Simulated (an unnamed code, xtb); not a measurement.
# Ligand exchange: B(CH3)2(OH) + H2S → B(CH3)2(SH) + H2O

Species: B(CH3)2(OH), singlet; H2S (hydrogen sulfide) `S`, singlet; B(CH3)2(SH), singlet; H2O `O`, singlet. The partners trade OH for SH: B–OH and H–SH bonds give way to B–SH and H–OH.

Shapes, held fixed at every level: PBE0-D4/def2-TZVP. Programs: unnamed code, xtb 6.7.1. The zero-point and thermal change to 298 K, harmonic and unscaled (PBE0-D4/def2-TZVP), is +4.2 kJ/mol.

Problem. Estimate ΔH(298 K) of this reaction.

Solution. The highest level, CCSD(T)/CBS estimate, gives ΔH(298 K) = +50.7 kJ/mol; the levels span +49.1 to +59.8. The column of differences is taken from that level and isn't an error. No measured value is set beside it here. The CBS estimate extrapolates MP2 from def2-TZVPP and def2-QZVPP and adds CCSD(T) − MP2 in the triple-zeta set, cores frozen. Core time is wall time times threads, on shared x86 and Arm servers, and rough.

```
               level                    kind  ΔH(298 K) (kJ/mol)  less CCSD(T)/CBS estimate core time (sum over the molecules)
            GFN1-xTB          semi-empirical               +56.1                       +5.4                                  -
    SPW92/def2-TZVPP                     LDA               +54.8                       +4.1                              8.6 s
r2SCAN-D4/def2-TZVPP                meta-GGA               +53.1                       +2.4                               23 s
 B3LYP-D4/def2-TZVPP           global hybrid               +56.9                       +6.2                               24 s
 BHLYP-D4/def2-TZVPP           global hybrid               +59.8                       +9.1                            2.8 min
  PBE0-D4/def2-TZVPP           global hybrid               +49.1                       -1.6                               16 s
  wB97X-V/def2-TZVPP  range-separated hybrid               +57.4                       +6.7                               41 s
CCSD(T)/CBS estimate   coupled cluster or CI               +50.7                        0.0                            9.4 min
```

Timing: wall time, on various Arm Neoverse and Intel Xeon processors (where recorded). For example: r2SCAN-D4/def2-TZVPP single point in the unnamed code (4 runs, 3 to 11 atoms), 0.45 to 6.5 s each on 2 threads; BHLYP-D4/def2-TZVPP single point in the unnamed code (4 runs, 3 to 11 atoms), 0.25 to 75 s each on 2 threads; PBE0-D4/def2-TZVP vibrational analysis in the unnamed code (4 runs, 3 to 11 atoms), 0.8 s to 3.3 min each on 2 threads. Each time covers all that its run computed. Some hosts were shared, and the unnamed code was a development build.
